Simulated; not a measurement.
The numbers below are computed, except where a source is named.
Q: The table gives one normalised radial function P(r) = r R(r) (large component) of Po18+ in [Kr] 4d10 4f14 5s2 5p4 (r in bohr). Level of theory: Dirac Kohn-Sham, exchange-only PBE, spin-unpolarised, spherical densities, finite nucleus; open shells fill j = l - 1/2 first; Fermi nuclear charge, rms radius 5.5628 fm (a radial shooting solver on a logarithmic mesh with Libxc functionals).

r          P
0.001535  0.0000
0.001759  0.0000
0.002015  0.0000
0.002309  0.0000
0.002624  0.0000
0.003006  0.0000
0.003444  0.0000
0.003946  0.0000
0.004521  0.0000
0.005179  0.0000
0.005934  0.0000
0.006744  0.0000
0.007726  0.0001
0.008852  0.0001
0.01014   0.0002
0.01162   0.0003
0.01331   0.0005
0.01525   0.0009
0.01733   0.0014
0.01986   0.0023
0.02275   0.0037
0.02607   0.0060
0.02986   0.0095
0.03421   0.0151
0.0392    0.0235
0.04455   0.0354
0.05104   0.0539
0.05848   0.0809
0.067     0.1195
0.07676   0.1732
0.08794   0.2460
0.1007    0.3417
0.1145    0.4551
0.1312    0.6013
0.1503    0.7713
0.1722    0.9582
0.1973    1.1498
0.226     1.3292
0.259     1.4767
0.2943    1.5682
0.3372    1.5999
0.3863    1.5562
0.4426    1.4399
0.5071    1.2635
0.5809    1.0473
0.6656    0.8150
0.7564    0.6034
0.8667    0.4052
0.9929    0.2477
1.138     0.1359
1.303     0.0658
1.493     0.0275
1.711     0.0097
1.944     0.0031
2.228     0.0007
2.552     0.0001
2.924     0.0000

Which n and l does it have? It may be an empty orbital.

A: n = 4, l = 3: the number of nodes gives n - l - 1 = 0, the rise at small r points to l (this Dirac orbital starts outside the nucleus as r^gamma with gamma = sqrt((l + 1)^2 - (Z/c)^2) = 3.95; the j = 7/2 orbital of l + 1 starts with the same power, but with a smaller coefficient, and then steepens), and the extent must fit the shell. The curve is that of 4f7/2; the two j differ most near the nucleus, where j = l - 1/2 has the larger amplitude, and in heavy atoms j = l - 1/2 is also the more compact. 4f7/2: eigenvalue -549.45 eV, 0 radial nodes, <r> = 0.420 bohr, 90 % of the charge inside 0.657 bohr.

The calculation behind this took 0.13 s of wall time on one thread (processor not recorded).
